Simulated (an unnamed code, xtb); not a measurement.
## Two structures of C2H5ClSi+

Structure X: a doublet given by its coordinates. Structure Y: the doublet with the links of `[CH2][Si+](C)Cl`. Both are isolated ions in the gas phase, relaxed with PBE0-D3(BJ)/def2-SVP; the shapes shown needn't be the lowest conformers.

X (Å):

```yaml
atoms:
  - { symbol: C, position_ang: [2.8315, -0.2368, 0.5184] }
  - { symbol: C, position_ang: [1.6285, -0.1657, -0.2687] }
  - { symbol: Cl, position_ang: [1.1354, -2.9664, 1.5485] }
  - { symbol: Si, position_ang: [1.2826, -0.9797, 1.5027] }
  - { symbol: H, position_ang: [3.5611, -1.0363, 0.3327] }
  - { symbol: H, position_ang: [3.1950, 0.6532, 1.0509] }
  - { symbol: H, position_ang: [0.6440, -0.1723, 2.5532] }
  - { symbol: H, position_ang: [1.0710, 0.7788, -0.3389] }
  - { symbol: H, position_ang: [1.4424, -0.9112, -1.0534] }
```

Close contacts (Å): C1–C2 1.44, C1–Si4 1.98, C2–Si4 1.98, Cl3–Si4 1.99, C1–H5 1.10, C1–H6 1.10, C2–H8 1.10, C2–H9 1.10, Si4–H7 1.47.

Y (Å):

```yaml
atoms:
  - { symbol: C, position_ang: [-0.5183, 0.2601, 0.5398] }
  - { symbol: C, position_ang: [1.6753, 2.5546, 1.0535] }
  - { symbol: Cl, position_ang: [-0.2605, 2.6459, -1.5961] }
  - { symbol: Si, position_ang: [0.3373, 1.7791, 0.0928] }
  - { symbol: H, position_ang: [-1.3183, -0.1562, -0.0840] }
  - { symbol: H, position_ang: [-0.2652, -0.2955, 1.4514] }
  - { symbol: H, position_ang: [2.5806, 2.6347, 0.4266] }
  - { symbol: H, position_ang: [1.9030, 1.9754, 1.9606] }
  - { symbol: H, position_ang: [1.3822, 3.5819, 1.3319] }
```

Quicker runs give these differences E(Y) − E(X): GFN2-xTB +20.9 kJ/mol; HF/STO-3G −127.4 kJ/mol (at GFN2-xTB geometries); r2SCAN-D4/def2-SVP −46.2 kJ/mol (at GFN2-xTB geometries).

Problem. Estimate E(Y) − E(X) at the level CCSD(T)/def2-SVP + ΔMP2/def2-TZVPP.

Solution. Calculated at CCSD(T)/def2-SVP + ΔMP2/def2-TZVPP: E(Y) − E(X) = −42.4 kJ/mol, so structure Y lies lower.

Level by level:

```csv
level,geometry,E(Y) − E(X) (kJ/mol),departure from the last row (kJ/mol),"job, with rough time for the two"
GFN2-xTB,GFN2-xTB,+20.9,+63.3,optimisation
HF/STO-3G,GFN2-xTB,−127.4,−84.9,"single point, 0.34 s"
r2SCAN-D4/def2-SVP,GFN2-xTB,−46.2,−3.7,"single point, 4.5 s"
PBE0-D3(BJ)/def2-SVP,PBE0-D3(BJ)/def2-SVP,−34.7,+7.8,"optimisation, 2.1 min"
HF/def2-SVP,PBE0-D3(BJ)/def2-SVP,−87.7,−45.3,part of the CCSD(T) run
MP2/def2-SVP,PBE0-D3(BJ)/def2-SVP,−40.4,+2.0,part of the CCSD(T) run
CCSD(T)/def2-SVP,PBE0-D3(BJ)/def2-SVP,−41.6,+0.8,single point
CCSD(T)/def2-SVP + ΔMP2/def2-TZVPP,PBE0-D3(BJ)/def2-SVP,−42.4,,"single point, 22 s"
```

GFN2-xTB puts the two in the other order. The largest departure from CCSD(T)/def2-SVP + ΔMP2/def2-TZVPP is that of HF/STO-3G, 84.9 kJ/mol. The last row adds to CCSD(T) the change of the MP2 difference between the two basis sets, here −0.8 kJ/mol.

With harmonic frequencies from PBE0-D3(BJ)/def2-SVP (ideal gas, rigid rotor, one conformer each, 298.15 K, 1 atm): on the last row, ΔE + ΔZPE = −43.1 kJ/mol. A mode under 50 cm⁻¹ makes harmonic enthalpies and free energies unreliable, so none is given.

Open shells are spin-unrestricted. The correlated steps freeze 12 core orbitals. Programs: unnamed code, xtb 6.7.1; the last row on 2 threads of Intel(R) Xeon(R) 6975P-C (Granite Rapids) on a shared host.
